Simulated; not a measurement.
The numbers below are computed, except where a source is named.
All-electron atom: Ts0.375+ in [Rn] 5f14 6d(3/2: 4, 5/2: 5.625) 7s2 7p5 (fractional occupations, a model configuration).

Level of theory: Dirac Kohn-Sham, LDA (Slater exchange, Perdew-Wang correlation), spin-unpolarised, spherical densities, finite nucleus; open shells fill j = l - 1/2 first; Fermi nuclear charge, rms radius 6.13 fm (estimated from 0.836 A^(1/3) + 0.57 fm) (a radial shooting solver on a logarithmic mesh with Libxc functionals).

Energy parts (hartree):
total: -53500.0732
kinetic: 80707.1895
electron-nucleus: -152161.1540
Hartree: 18698.3113
exchange-correlation: -744.4200

Orbitals (lengths in bohr, moments of r in powers of bohr; r(max) is where P^2 peaks):
orbital   occ.  eigenvalue (hartree)      <r^4>    r(max)   <1/r>      <r^2>  small-component weight
1s1/2        2             -7939.674  4.676e-08  0.004641   209.3  0.0001199                2.31e-01
2s1/2        2             -1650.527  5.399e-06   0.03166   57.15   0.001685                5.77e-02
2p1/2        2             -1617.595  2.689e-06   0.01978   58.81   0.001051                5.89e-02
2p3/2        4             -1102.736  9.596e-06   0.03281   30.31   0.002198                4.26e-02
3s1/2        2             -447.3468  0.0001976   0.09204   19.70    0.01129                2.03e-02
3p1/2        2             -429.3429  0.0001554   0.08296   19.99   0.009714                2.06e-02
3p3/2        4             -303.8754  0.0003870    0.1080   12.43    0.01570                1.57e-02
3d3/2        4             -273.7335  0.0002302   0.08126   12.33    0.01142                1.56e-02
3d5/2        6             -253.6085  0.0002868   0.08721   11.32    0.01291                1.47e-02
4s1/2        2             -131.0865   0.003693    0.2043   8.306    0.05075                8.02e-03
4p1/2        2             -121.8340   0.003481    0.1979   8.304    0.04868                8.00e-03
4p3/2        4             -85.53992   0.007571    0.2434   5.741    0.07244                6.12e-03
4d3/2        4             -70.72962   0.007040    0.2293   5.577    0.06815                5.89e-03
4d5/2        6             -65.18226   0.008407    0.2406   5.215    0.07471                5.53e-03
4f5/2        6             -45.80540   0.006622    0.1951   5.010    0.06292                5.17e-03
4f7/2        8             -44.14887   0.007187    0.1999   4.876    0.06576                5.02e-03
5s1/2        2             -35.96902    0.05155    0.4046   3.847     0.1929                3.14e-03
5p1/2        2             -31.66007    0.05480    0.4059   3.769     0.1975                3.04e-03
5p3/2        4             -20.87741     0.1169    0.4897   2.775     0.2889                2.27e-03
5d3/2        4             -14.49934     0.1477    0.5022   2.579     0.3190                2.02e-03
5d5/2        6             -13.02838     0.1772    0.5248   2.428     0.3495                1.87e-03
5f5/2        6              -5.38856     0.3147    0.5517   2.093     0.4437                1.45e-03
5f7/2        8              -5.05162     0.3455    0.5634   2.038     0.4646                1.39e-03
6s1/2        2              -7.62311     0.7919    0.7866   1.751     0.7566                1.01e-03
6p1/2        2              -5.94775     0.9875    0.8162   1.652     0.8380                9.16e-04
6p3/2        4              -3.41974      2.403     1.002   1.233      1.300                6.11e-04
6d3/2        4              -1.39563      5.688     1.146   1.005      1.922                4.18e-04
6d5/2    5.625              -1.16173      7.459     1.211  0.9358      2.187                3.69e-04
7s1/2        2              -1.00628      22.42     1.679  0.7041      3.914                2.08e-04
7p1/2        2              -0.57985      43.79     1.877  0.6002      5.328                1.51e-04
7p3/2        3              -0.27771      169.4     2.523  0.4176      10.30                7.39e-05

The highest occupied level is 7p3/2 at -7.557 eV. The density falls to 0.001 e/bohr^3 at r = 4.73 bohr.

Timing: the calculation behind this took 0.19 s on one thread of AMD EPYC 7R43. The host was shared with other jobs, which can slow a run.
